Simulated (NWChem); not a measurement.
# CH5BF2O; SMILES of its parts CO.FBF

```xyz
10

B     -0.0470     0.8283     0.4680
H      0.3852     1.2131     1.5390
F      0.6703     1.1739    -0.6396
F     -1.3891     0.8327     0.2782
C     -0.0660    -1.6412    -0.5501
O      0.2719    -0.8516     0.5935
H      0.5371    -1.3471    -1.4206
H     -1.1231    -1.4373    -0.7526
H      0.0713    -2.7046    -0.3125
H      1.2032    -0.9593     0.8279
```
Atoms are numbered in this order, from 1.

Results from NWChem. Structure relaxed at the PBE0/def2-SVP level. B3LYP is NWChem's, with the RPA form of VWN correlation. Atomic charges in e: unrestrained fits to the electrostatic potential beside Mulliken populations; buried atoms are poorly determined by the fit.

Problem. Predict the results for B3LYP/def2-SVP. Quantities: ESP B1; Mulliken B1; ESP F3; Mulliken F3; ESP F4; Mulliken F4; ESP C5; Mulliken C5; ESP O6; Mulliken O6; relative RMS misfit of the potential (%).

Solution. The ESP B1 is 0.67. The Mulliken B1 is 0.28. The ESP F3 is -0.37 and the Mulliken F3 is -0.19. The ESP F4 is -0.34, the Mulliken F4 comes out as -0.17 and the ESP C5 comes out as 0.20. The Mulliken C5 is 0.14 and the ESP O6 is -0.42. The Mulliken O6 is -0.23. The relative RMS misfit of the potential (%) is 16.
